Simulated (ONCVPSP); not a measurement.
Plane-wave convergence, ONCV potential for Ca

- Element: calcium (Ca)
- Generator: ONCVPSP 4.0.1
- Type: optimised norm-conserving Vanderbilt (ONCV)
- Functional: LDA (Perdew-Zunger)
- Relativity: fully relativistic
- Frozen core: [Ne]
- Valence charge: 10
- Reference configuration: 3s2 3p6 3d1 4s1
- Partial waves: 3s+4s: rc 1.95 bohr, ncon 5, nbas 8, qcut 4.7 1/bohr, 3 projectors, debl 2.5 Ha; 3p: rc 1.40 bohr, ncon 5, nbas 9, qcut 6.3 1/bohr, 2 projectors, debl 3.5 Ha; 3d: rc 3.50 bohr, ncon 4, nbas 8, qcut 5.2 1/bohr, 1 projector
- Local potential: polynomial inside 1.20 bohr (lpopt 5, dvloc0 6 Ha)
- Core correction: none

Open shells are filled in proportion to 2j + 1.

Problem. For each optimised wave give the share of its norm inside rc, the residual kinetic energy above qcut (Ha) and the cutoffs (Ha) for errors of 10, 1, 0.1 and 0.01 mHa per electron.

Solution.

```tsv
wave	norm inside rc	residual KE	10 mHa	1 mHa	0.1 mHa	0.01 mHa
3s	0.945	8.4e-04	3.9	10.7	37.5	45.4
4s	0.043	2.5e-04	2.8	6.2	14.1	43.1
s projector 3	0.123	3.7e-03	7.8	14.4	31.0	56.5
3p j=3/2	0.640	2.2e-04	10.4	13.8	58.6	125.9
p projector 2 j=3/2	0.078	1.9e-04	10.9	14.7	27.4	80.0
3p j=1/2	0.646	2.0e-04	10.5	14.0	47.5	125.4
p projector 2 j=1/2	0.078	1.7e-04	11.1	14.9	27.2	79.8
3d j=5/2	0.640	2.1e-05	6.7	8.7	10.7	91.6
3d j=3/2	0.644	2.2e-05	6.6	8.6	10.5	93.0
```

The occupied waves need 14 Ha and 59 Ha for 1 and 0.1 mHa. 1 of 4 tests not solved or not reliable.

Timing: the ONCVPSP run behind this took 4.4 s (wall time) on one thread (processor not recorded).
